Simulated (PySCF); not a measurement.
## Computed structure and properties of Er(amd)3

System: Er(amd)3 (singlet in the valence; each metal's 4f electrons, 11 of them, lie in its core potential, out of spins and levels); start: displaced along the imaginary mode (D3). Method: PySCF 2.14.0, RKS B3LYP, Er lcecp-1-SVP with ECP57, N def2-SVP, C def2-SVP, H def2-SVP; non-relativistic Hamiltonian with scalar-relativistic core potentials where named; density fitting; no spin-orbit coupling.

Input of the relaxation:

```python
mol = gto.M(atom='''
Er     0.00000     0.00000     0.00000
N      2.10156    -0.15038     1.13304
N      2.10156     0.15039    -1.13304
C      2.78706     0.00000    -0.00000
H      3.89662     0.00001    -0.00000
H      2.65753    -0.25000     1.98073
H      2.65753     0.25000    -1.98073
N     -0.92055     1.89519     1.13304
N     -1.18102     1.74481    -1.13304
C     -1.39353     2.41367    -0.00000
H     -1.94832     3.37457    -0.00000
H     -1.11226     2.42649     1.98073
H     -1.54527     2.17649    -1.98073
N     -1.18101    -1.74481     1.13304
N     -0.92054    -1.89520    -1.13304
C     -1.39353    -2.41367     0.00000
H     -1.94831    -3.37458     0.00000
H     -1.54527    -2.17649     1.98073
H     -1.11226    -2.42649    -1.98073''',
    basis={'Er': 'lcecp-1-SVP', 'N': 'def2-SVP', 'C': 'def2-SVP', 'H': 'def2-SVP'},
    ecp={'Er': 'lcecp-1-SVP'},
    charge=0, spin=0)
mf = dft.RKS(mol, xc='B3LYP')
mf.grids.atom_grid = (50, 194)  # f atoms: unpruned, at least (60, 302)
mf = mf.density_fit()  # fitting sets: Er AutoAux, N def2-universal-JKFIT, C def2-universal-JKFIT, H def2-universal-JKFIT
mf.conv_tol = 1e-08; mf.max_cycle = 55
mf.kernel(dm0)  # dm0: converged density of the start geometry
# quasi-Newton relaxation in Cartesian coordinates to a largest gradient under 0.00045 Eh/bohr, steps kept in the point group
```

Run from Python with OMP_NUM_THREADS=4; the lines above give its settings. Where DIIS fails, smearing, a level shift and second-order steps follow.
It took 3.3 min on 4 threads of Intel(R) Xeon(R) Platinum 8488C (Sapphire Rapids) (shared host), from the converged density of the start.

Course of the relaxation:

| step | energy above end (eV) | largest force component within the symmetry (eV/Å) |
| --- | --- | --- |
| 0 | 0.0632 | 0.378 |
| 1 | 0.0418 | 0.139 |
| 2 | 0.0402 | 0.025 |
| 3 | 0.0392 | 0.050 |
| 4 | 0.0350 | 0.209 |
| 5 | 0.0307 | 0.273 |
| 6 | 0.0231 | 0.232 |
| 7 | 0.0114 | 0.023 |
| 8 | 0.0070 | 0.142 |
| 9 | 0.0026 | 0.038 |
| 10 | 0.0014 | 0.126 |
| 11 | 0.0013 | 0.055 |
| 12 | 0.0002 | 0.014 |
| 13 | 0.0000 | 0.016 |
| 14 | 0.0000 | 0.007 |

Relaxed geometry (D3):

```xyz
19

Er    0.0000    0.0000    0.0000
N     2.0950   -0.4243    1.0534
N     2.0950    0.4243   -1.0534
C     2.7779    0.0000    0.0000
H     3.8874    0.0000    0.0000
H     2.6587   -0.7371    1.8362
H     2.6587    0.7371   -1.8362
N    -0.6801    2.0264    1.0534
N    -1.4149    1.6021   -1.0534
C    -1.3889    2.4057    0.0000
H    -1.9437    3.3666    0.0000
H    -0.6911    2.6711    1.8362
H    -1.9677    1.9340   -1.8362
N    -1.4149   -1.6022    1.0534
N    -0.6800   -2.0264   -1.0534
C    -1.3889   -2.4057    0.0000
H    -1.9437   -3.3666    0.0000
H    -1.9677   -1.9340    1.8362
H    -0.6910   -2.6711   -1.8362
```

```csv
contact,Å
Er1–N2 (amd),2.383
Er1–N9 (amd),2.383
Er1–N15 (amd),2.383
```

On the finer grid (75, 302):

```
HOMO                                                          : -5.78 eV
LUMO                                                          : 0.28 eV
Dipole about the centre of mass                               : 0.00 D
Set of Mulliken populations of Er1 outside the core potential : s 2.40, p 6.44, d 1.23, f 0.05
D3(BJ) dispersion energy (not in the energies)                : -0.832 eV
```

| atom | Mulliken (e) | Löwdin (e) | spin (e) |
| --- | --- | --- | --- |
| Er1 | 0.88 | 0.42 | 0.00 |
| N2 | -0.36 | -0.20 | 0.00 |
| N3 | -0.36 | -0.20 | 0.00 |
| C4 | 0.20 | 0.11 | 0.00 |
| H5 | 0.00 | 0.01 | 0.00 |
| H6 | 0.12 | 0.07 | 0.00 |
| H7 | 0.12 | 0.07 | 0.00 |
| N8 | -0.36 | -0.20 | 0.00 |
| N9 | -0.36 | -0.20 | 0.00 |
| C10 | 0.20 | 0.11 | 0.00 |
| H11 | 0.00 | 0.01 | 0.00 |
| H12 | 0.12 | 0.07 | 0.00 |
| H13 | 0.12 | 0.07 | 0.00 |
| N14 | -0.36 | -0.20 | 0.00 |
| N15 | -0.36 | -0.20 | 0.00 |
| C16 | 0.20 | 0.11 | 0.00 |
| H17 | 0.00 | 0.01 | 0.00 |
| H18 | 0.12 | 0.07 | 0.00 |
| H19 | 0.12 | 0.07 | 0.00 |

The 4f levels lie in the core potential and are missing. Their spin isn't counted.

On the grid (50, 194), as all that follows. Harmonic modes: a minimum within the noise of the softest modes; lowest 60 cm⁻¹ (negative: unstable), highest 3620 cm⁻¹, zero-point energy 3.880 eV.

Taking off one amd (charge -1, singlet; the rest: singlet) in vacuum, both parts rigid, costs 9.26 eV; the small basis without counterpoise inflates it. Most of it is the attraction of opposite charges; other ways to part are cheaper, and one spin state was tried for the rest.

Rigid scan of amd along the line from its metal:

| distance to the donors' midpoint (Å) | energy (eV) |
| --- | --- |
| 1.79 | 0.702 |
| 1.89 | 0.278 |
| 1.99 | 0.062 |
| 2.09 | 0.000 |
| 2.19 | 0.052 |

One start shape was tried, so this needn't be the lowest isomer.

An lcecp potential fixes the number of 4f electrons, so in runs with it no electron can move into or out of that shell.
